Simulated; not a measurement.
The plutonium ion Pu2+, configuration [Rn] 5f6. All-electron calculation, scalar-relativistic Kohn-Sham, exchange-only LDA, spin-polarised, spherical densities, finite nucleus; open shells are filled with parallel spins first (spin-orbit coupling, left out, can overturn this in heavy ions); Fermi nuclear charge, rms radius 5.8948 fm. Program: a radial shooting solver on a logarithmic mesh with Libxc functionals.

Unscreened Slater integrals over Kohn-Sham orbitals (eV). They are taken over the spin-up orbitals.

F0(5f,5f): 18.155
F2(5f,5f): 8.8176
F4(5f,5f): 5.6821
F6(5f,5f): 4.1439
F0(5f,6p): 15.306
F2(5f,6p): 6.9856
G2(5f,6p): 5.0069
G4(5f,6p): 3.6171
F0(5f,6s): 17.547
G3(5f,6s): 5.7727
F0(5f,5d): 21.902
F2(5f,5d): 10.006
F4(5f,5d): 6.3452
G1(5f,5d): 11.641
G3(5f,5d): 7.1582
G5(5f,5d): 5.0950
F0(6p,6p): 13.935
F2(6p,6p): 7.6026
F0(6p,6s): 15.277
G1(6p,6s): 9.4367
F0(6p,5d): 17.066
F2(6p,5d): 5.5984
G1(6p,5d): 1.6407
G3(6p,5d): 1.5618
F0(6s,6s): 17.301
F0(6s,5d): 20.393
G2(6s,5d): 3.5405
F0(5d,5d): 28.919
F2(5d,5d): 15.306
F4(5d,5d): 10.423

Derived for the open shells (J is the average intra-shell exchange parameter used in DFT+U). 5f: F4/F2 = 0.644, F6/F2 = 0.470, J = (286 F2 + 195 F4 + 250 F6)/6435 = 0.7251 eV.

The calculation behind this took 0.4 s on one thread (processor not recorded).
